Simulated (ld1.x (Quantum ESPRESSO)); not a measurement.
PBE ultrasoft dataset for plutonium, fully relativistic all-electron reference.

```
Element                 : plutonium (Pu)
Generator               : ld1.x (Quantum ESPRESSO) 7.5
Type                    : ultrasoft
Functional              : PBE
Relativity              : fully relativistic
Frozen core             : [Xe] 4f14 5d10
Valence charge          : 16
Reference configuration : 5f6 6s2 6p6 6d0 7s0 7p0 (charge +2)
Partial waves           : 6s (bound): rcut 2.25, rcutus 2.50 bohr; 7s (bound, empty): rcut 2.25, rcutus 2.50 bohr; 6p (bound): rcut 2.25, rcutus 2.85 bohr; 7p (bound, empty): rcut 2.25, rcutus 2.85 bohr; 6d (bound, empty): rcut 3.10, rcutus 4.15 bohr; 6d channel at 2.05 Ry: rcut 3.10, rcutus 4.15 bohr; 5f (bound): rcut 1.15, rcutus 1.55 bohr; 5f channel at -0.8 Ry: rcut 1.15, rcutus 1.55 bohr
Local potential         : all-electron potential smoothed inside 3.75 bohr (lloc = -1)
Core correction         : a·sin(br)/r model core, default radius (core density twice the valence density)
Augmentation charge     : PSQ, radius 1.10 bohr
```

Open shells are filled in proportion to 2j + 1 (rel_dist='average').

Question: Estimate the cutoffs (Ry, on a coarse ladder) from which the occupation-weighted sum of valence levels, in a spherical-Bessel basis at the reference potential, stays within 10 and 1 mRy of its value at 400 Ry.

Answer: 70 Ry and 100 Ry.

Question: Does the potential have ghost states?

Answer: No extra level below or beside the all-electron valence levels (s, p1/2, p3/2, d3/2, d5/2, f5/2, f7/2 tested).

Question: Is the overlap operator S = 1 + Σ q|β⟩⟨β| positive definite (Bessel basis up to 400 Ry)?

Answer: Yes: its lowest eigenvalue is 0.05 (p1/2 channel).

Question: Which valence shell sets the plane-wave cutoff?

Answer: 5f: its level needs 80 Ry to come within 1 mRy, against 10 Ry for 6s.

Test run stopped at test 1 of 7 (negative rho).

Cost: the run behind this took 4.2 s (wall time) on one thread (processor not recorded).
